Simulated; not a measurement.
Results of a calculation; reference values are marked as such.
Species: Fm I. Configuration: [Rn] 5f12 7s2 (the NIST ground configuration). Level of theory: non-relativistic Kohn-Sham, XLYP, spin-unpolarised, spherical densities, point nucleus; relativity is left out, which matters for an element this heavy (a radial shooting solver on a logarithmic mesh with Libxc functionals).

Normalised radial functions P(r) = r R(r), r in bohr:

r,5p,5f
0.001934,0.0088,0.0000
0.002706,0.0166,0.0000
0.003817,0.0312,0.0000
0.005342,0.0566,0.0000
0.007475,0.0992,0.0001
0.01054,0.1679,0.0002
0.01475,0.2620,0.0008
0.02065,0.3682,0.0027
0.02889,0.4360,0.0087
0.04075,0.3657,0.0262
0.05703,0.0671,0.0700
0.0798,-0.3864,0.1645
0.1126,-0.6028,0.3306
0.1575,-0.1238,0.5148
0.2204,0.7037,0.5612
0.3084,0.6841,0.2730
0.4351,-0.5455,-0.3534
0.6088,-1.4492,-0.9232
0.852,-1.1096,-1.0670
1.202,-0.3837,-0.8116
1.682,-0.0628,-0.4615
2.353,-0.0041,-0.2015
3.293,-0.0001,-0.0665
4.645,0.0000,-0.0148
6.5,0.0000,-0.0021
9.096,0.0000,-0.0001
12.83,0.0000,0.0000
17.95,0.0000,0.0000

5p: eigenvalue -247.93 eV, 3 radial nodes at r = 0.0601, 0.166, 0.381 bohr, <r> = 0.685 bohr, 90 % of the charge inside 0.972 bohr. 5f: eigenvalue -13.699 eV, 1 radial node at r = 0.363 bohr, <r> = 1.03 bohr, 90 % of the charge inside 1.62 bohr.

The run behind this needed 0.21 s (wall time) on one thread (processor not recorded).
